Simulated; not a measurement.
Values are calculated unless marked as measured or tabulated.
Correlation energies from several functionals, in hartree. Species: No [Rn] 5f14 7s2; Be+ [He] 2s1; No [Rn] 5f14 7s2; Cl14+ [He] 2s1; In2+ [Kr] 4d10 5s1. Level of theory: non-relativistic Kohn-Sham, exchange-only PBE, spin-polarised, spherical densities, point nucleus (a radial shooting solver on a logarithmic mesh with Libxc functionals). Every spin shell is full or empty, so the densities are truly spherical. Functionals are evaluated on that one density, not self-consistently.

functional       No        Be+       No      Cl14+     In2+
PW92        -10.970   -0.17263  -10.970   -0.28153  -4.5645
PBE         -6.6113  -0.053621  -6.6113  -0.058647  -2.5386
PBEsol      -7.3589  -0.068464  -7.3589  -0.077097  -2.8712
LYP         -5.6491  -0.061582  -5.6491  -0.087795  -2.4145
PW91        -7.0689  -0.061709  -7.0689  -0.079885  -2.7445
OP (B88)    -5.5633  -0.068455  -5.5633  -0.086855  -2.3496
revTPSS     -6.6579  -0.054786  -6.6579  -0.059050  -2.5679
r2SCAN      -6.6930  -0.050369  -6.6930  -0.060830  -2.5432

Timing: 5 timed runs behind this took 0.11 to 0.53 s of wall time each (median 0.3 s), on one thread (processor not recorded).
